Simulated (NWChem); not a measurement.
```csv
,SMILES,formula,geometry optimised at
A,O1C=C(C#C)C1,C5H4O,PBE0/def2-SVP
B,O([SiH2]Cl)C=C,C2H5ClOSi,PBE0/def2-SVP
C,N([SiH3])(C)C,C2H9NSi,PBE0/def2-SVP
D,O=C1C=CC=C1,C5H4O,PBE0/def2-SVP
```

Problem. Rank by dipole moment, lowest first, as NWChem gives it at M06-2X/def2-TZVP. Flexible species stand in one conformer each, which need not be the lowest.

Solution. A (0.48 D), C (0.88 D), B (1.28 D), D (3.27 D)
